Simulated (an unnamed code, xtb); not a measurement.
## Two structures of CHClFSi2

Structure I is `F[Si](Cl)C=[Si]`, a doublet and structure II is a doublet given by its coordinates. Both are isolated molecules in the gas phase, relaxed with r2SCAN-D4/def2-SVP; the shapes shown needn't be the lowest conformers.

I (Å):

```xyz
6

C    -1.3808   -1.6914   -3.1175
Cl    0.5535    0.8568   -3.9857
F    -0.3536    0.0334   -1.2500
Si   -0.9471    0.0544   -2.7906
Si   -1.0758   -2.6796   -1.7351
H    -1.7803   -1.9324   -4.1115
```

II (Å):

| atom | x (Å) | y (Å) | z (Å) |
| --- | --- | --- | --- |
| C | -0.2364 | 0.2075 | -1.8365 |
| Cl | 2.3747 | 1.0640 | -2.9797 |
| F | 1.6903 | 1.5955 | -0.0737 |
| Si | 0.8540 | 1.5887 | -1.4720 |
| Si | 0.4570 | -0.6542 | -3.2010 |
| H | -1.1921 | 0.0033 | -1.3401 |

Close contacts (Å): C1–Si4 1.80, C1–Si5 1.76, Cl2–Si4 2.20, Cl2–Si5 2.58, F3–Si4 1.63, Si4–Si5 2.86, C1–H6 1.10.

Problem. Estimate E(II) − E(I) at the level CCSD(T)/def2-SVP.

Solution. Too close to call at this level: CCSD(T)/def2-SVP gives E(II) − E(I) = −2.01 kJ/mol.

The same difference at several levels:

```
             level            geometry  E(II) − E(I) (kJ/mol)  departure from the last row (kJ/mol)  job, with rough time for the two
r2SCAN-D4/def2-SVP  r2SCAN-D4/def2-SVP                  −13.51                                −11.50             optimisation, 3.4 min
       HF/def2-SVP  r2SCAN-D4/def2-SVP                  +12.09                                +14.10           part of the CCSD(T) run
      MP2/def2-SVP  r2SCAN-D4/def2-SVP                  −12.20                                −10.19           part of the CCSD(T) run
  CCSD(T)/def2-SVP  r2SCAN-D4/def2-SVP                   −2.01                                                      single point, 29 s
```

The largest departure from CCSD(T)/def2-SVP is that of HF/def2-SVP, 14.10 kJ/mol. Levels run at GFN2-xTB geometries aren't shown.

With harmonic frequencies from r2SCAN-D4/def2-SVP (ideal gas, rigid rotor, one conformer each, 200 K, 1 atm): on the last row, ΔE + ΔZPE = −0.58 kJ/mol. A mode under 50 cm⁻¹ makes harmonic enthalpies and free energies unreliable, so none is given.

Open shells are spin-unrestricted, with notable spin contamination under HF/def2-SVP, MP2/def2-SVP, CCSD(T)/def2-SVP. The correlated steps freeze 17 core orbitals. Codes used: unnamed code; the last row on 2 threads of Arm Neoverse V2 on a shared host.
